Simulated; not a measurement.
Reactions of H4Se2Si, SMILES `[SeH][SiH2][SeH]`.

Isolated molecules relaxed with PBE0-D4/def2-TZVP; ΔE leaves out vibrations. CBS: MP2 limit from def2 TZ/QZ plus the TZ coupled-cluster correction, frozen cores. This one scheme is used for every species, atoms too. Open shells (•) are unrestricted, without spin–orbit coupling. Spin–orbit coupling would lower the free atoms: a little for Si; clearly for Se. For Se outer-core shells are correlated without core-valence functions, so the limit isn't a true one: a few kJ/mol of doubt a bond, and 10 to 20 or more in all where bonds break to atoms. Scalar relativity is left out up to krypton. One conformer a species, not always the lowest. Close contacts that the SMILES don't draw, and that count in the energies: Se···Al 2.72 Å in `[OH][AlH][CH2][SeH]`; Se···B 2.28 Å in `C#CB[SiH2][SeH]`.

```json
{"reaction": "`[SeH][SiH2][SeH]` + `[CH3][AlH][SiH3]` → `[CH3][AlH][SiH2][SeH]` + `[SiH3][SeH]`", "HF/CBS(def2) (kJ/mol)": "-2", "CCSD(T)/CBS(def2) (kJ/mol)": "3"}
{"reaction": "`[SeH][SiH2][SeH]` + `CC=N` → `CC(=N)[SeH]` + `[SiH3][SeH]`", "HF/CBS(def2) (kJ/mol)": "94", "CCSD(T)/CBS(def2) (kJ/mol)": "87"}
{"reaction": "`[SeH][SiH2][SeH]` + `CC(=N)O` → `N=C(O)[SiH2][SeH]` + `C[SeH]`", "HF/CBS(def2) (kJ/mol)": "128", "CCSD(T)/CBS(def2) (kJ/mol)": "123"}
{"reaction": "`[SeH][SiH2][SeH]` + `F[SiH2]OC[SiH3]` → `[SiH3][SiH2][SeH]` + `F[SiH2]OC[SeH]`", "HF/CBS(def2) (kJ/mol)": "96", "CCSD(T)/CBS(def2) (kJ/mol)": "83"}
{"reaction": "`[SeH][SiH2][SeH]` + `COB(Cl)Cl` → `ClB(Cl)[SeH]` + `CO[SiH2][SeH]`", "HF/CBS(def2) (kJ/mol)": "51", "CCSD(T)/CBS(def2) (kJ/mol)": "45"}
{"reaction": "`[SeH][SiH2][SeH]` + `CO[CH2][AlH][OH]` → `CO[SiH2][SeH]` + `[OH][AlH][CH2][SeH]`", "HF/CBS(def2) (kJ/mol)": "-102", "CCSD(T)/CBS(def2) (kJ/mol)": "-99"}
{"reaction": "`[SeH][SiH2][SeH]` + H₂O → `O[SiH2][SeH]` + H₂Se", "HF/CBS(def2) (kJ/mol)": "-48", "CCSD(T)/CBS(def2) (kJ/mol)": "-25"}
{"reaction": "`[SeH][SiH2][SeH]` + `C#CBP` → `C#CB[SiH2][SeH]` + `P[SeH]`", "HF/CBS(def2) (kJ/mol)": "132", "CCSD(T)/CBS(def2) (kJ/mol)": "88"}
{"reaction": "`[SeH][SiH2][SeH]` + CH₃OH → `CO[SiH2][SeH]` + H₂Se", "HF/CBS(def2) (kJ/mol)": "-43", "CCSD(T)/CBS(def2) (kJ/mol)": "-26"}
{"reaction": "`[SeH][SiH2][SeH]` → 4 H• + 2 Se• + Si•", "HF/CBS(def2) (kJ/mol)": "1344", "CCSD(T)/CBS(def2) (kJ/mol)": "1922"}
```

Largest T1 diagnostic: 0.017, for `C#CBP`.

Wall-clock times of runs on species here (3 to 12 atoms): PBE0-D4/def2-TZVP relaxation (24 runs), 0.8 s to 3.3 min each; PBE0-D4/def2-TZVP vibrational analysis (22 runs), 0.8 s to 3.3 min each. They ran on 2 to 4 threads of various AMD EPYC, Arm Neoverse and Intel Xeon processors (where recorded). Some hosts were shared, so the times are rough. The program was a development build.
